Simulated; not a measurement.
The gradient vanishes at this geometry of SiH2Cl (point group C2v).

```xyz
4

Si     0.0876     0.1518     0.0000
H      1.5619     0.0790     0.0000
H     -0.7125     1.3921     0.0000
Cl    -0.9370    -1.6229     0.0000
```
Charge 0, spin multiplicity 2.

Question: Minimum or saddle, according to PBE/def2-TZVP, unrestricted as run?

Answer: First-order saddle, 790i cm⁻¹. Modes (cm⁻¹): 790i, 553, 569, 867, 2237, 2288. The lowest imaginary mode moves mainly H2, H3. Stepping along it and relaxing lowers the energy by 9.53 kcal/mol: the bonds are kept, in a shape that is pyramidal, angles summing to 328° (that point against this one: sorted bond angles differing by up to 15°), and the point group is then Cs (minimum). At the final point <S²> = 0.75.
